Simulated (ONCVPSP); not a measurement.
Pseudopotential generation for Cd: ONCV, LDA (Perdew-Zunger), scalar-relativistic.

ONCVPSP 4.0.1 input, shortened (lines: element, Z, core and valence counts, functional; n l f; lmax; l rc ep ncon nbas qcut; lloc lpopt rc5 dvloc0; l nproj debl; icmod fcfact rcfact), LDA (Perdew-Zunger), scalar-relativistic:

```
  Cd 48.00    6    3        3      upf
    1    0    2.00
    2    0    2.00
    2    1    6.00
    3    0    2.00
    3    1    6.00
    3    2   10.00
    4    0    2.00
    4    1    6.00
    4    2   10.00
    2
    0    0.90    0.00    4    8    6.30
    1    1.55    0.00    4    7    8.90
    2    1.35    0.00    3    8   12.70
    4    5    0.75    4.00
    0    2    1.30
    1    2    1.80
    2    3    3.20
    0    0.00    0.00
```

In the s channel the program set the typed energies aside and used -4.588, 0.250 Ha. In the p channel the program set the typed energies aside and used -3.161, 0.250 Ha.

All-electron outer shells of the reference configuration (LDA (Perdew-Zunger), scalar-relativistic, ld1.x):

```tsv
shell	level (eV)	outermost node (bohr)	outermost maximum (bohr)
4s	-124.86	0.43	0.79
4p	-86.02	0.43	0.84
4d	-30.71	0.42	0.98
```

What the tests gave:

| Property | Result |
| --- | --- |
| Cutoffs needed | 208 Ha and 240 Ha (the cutoffs (Ha) at which the residual kinetic energy of the hardest occupied pseudo-wave falls to 1 and 0.1 mHa per electron) |
| Ghost test | no bound ghost flagged; GHOST(+) flagged for s at 173.7 eV |
| Configuration tests | 1 of 4 tests not solved or not reliable |

Generation and tests took about 5.7 s on one core of a shared server CPU.
